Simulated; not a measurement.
Reactions of C2H8OSn (`OC[CH2][SnH3]`).

Calculated with an electronic-structure code (gas phase, PBE0-D4/def2-TZVP geometries, no zero-point term in ΔE). CCSD(T)/CBS adds triple-zeta CCSD(T) − MP2 to the extrapolated MP2 energy (def2 sets, frozen cores). This one scheme is used for every species. DFT in def2-TZVPP. B3LYP here is the variant with VWN-RPA as its local correlation; programs differ in this. def2 core potentials past Kr. For Ga, Sb, Sn outer-core shells are correlated without core-valence functions, which leaves a few kJ/mol of doubt a bond. Scalar relativity is left out up to krypton. One conformer a species, not always the lowest. Close contacts that the SMILES don't draw, and that count in the energies: Ga···Cl 2.76 Å in `ClC[SiH2][GaH2]`; Ga···O 2.21 Å in `OC[CH2][GaH2]`.

```csv
reaction,CCSD(T)/CBS(def2) (kJ/mol)
`OC[CH2][SnH3]` + `N[SiH2][SiH3]` → `N[SiH]([SiH3])[SnH3]` + ethanol,-49
`OC[CH2][SnH3]` + `[SiH3]S` → `[SiH3][S][SnH3]` + ethanol,-91
`OC[CH2][SnH3]` + `NC(F)[SiH2]Cl` → `N[CH](F)[SnH3]` + `OCC[SiH2]Cl`,-3
`OC[CH2][SnH3]` + `ClC[SiH2][GaH2]` → `ClC[SiH2][SnH3]` + `OC[CH2][GaH2]`,-39
`OC[CH2][SnH3]` + `O=CCO` → `O=CCOCO` + `[CH3][SnH3]`,?
`OC[CH2][SnH3]` + `OCO` → `OC[O][SnH3]` + ethanol,-28
`OC[CH2][SnH3]` + `C[SiH2]F` → `C[SiH](F)[SnH3]` + ethanol,?
`OC[CH2][SnH3]` + `[NH2][SbH2]` → `[NH2][SbH][CH2]O` + `[CH3][SnH3]`,?
`OC[CH2][SnH3]` + CH₃SH → `CS[CH2][SnH3]` + CH₃OH,11
`OC[CH2][SnH3]` + `CB(C)CCl` → `C[B](C)[SnH3]` + `OCCCCl`,24
```

Problem. Fill in the missing values. (Best estimate.)

Solution. The calculation gave: `OC[CH2][SnH3]` + `O=CCO` → `O=CCOCO` + `[CH3][SnH3]`: +10.6 kJ/mol; `OC[CH2][SnH3]` + `C[SiH2]F` → `C[SiH](F)[SnH3]` + ethanol: -36.5 kJ/mol; `OC[CH2][SnH3]` + `[NH2][SbH2]` → `[NH2][SbH][CH2]O` + `[CH3][SnH3]`: -12.3 kJ/mol.

Largest T1 diagnostic: 0.014, for `O=CCO`.

Wall times of runs on species here (6 to 13 atoms): PBE0-D4/def2-TZVPP single point (27 runs), 0.35 to 7.5 s each on 2 to 4 threads; PBE0-D4/def2-TZVP relaxation (27 runs), 2.7 to 48 s each on 2 to 4 threads; PBE0-D4/def2-TZVP vibrational analysis (14 runs), 7.5 s to 4.1 min each on 2 to 4 threads; CCSD(T)/def2-TZVPP single point (27 runs), 1.4 s to 5.6 min each on 2 to 4 threads, plus one NVIDIA H100 GPU for 2 of the runs. They ran on various AMD EPYC, Arm Neoverse and Intel Xeon processors (where recorded). Some hosts and some GPUs were shared, so the times are rough. The program was a development build.
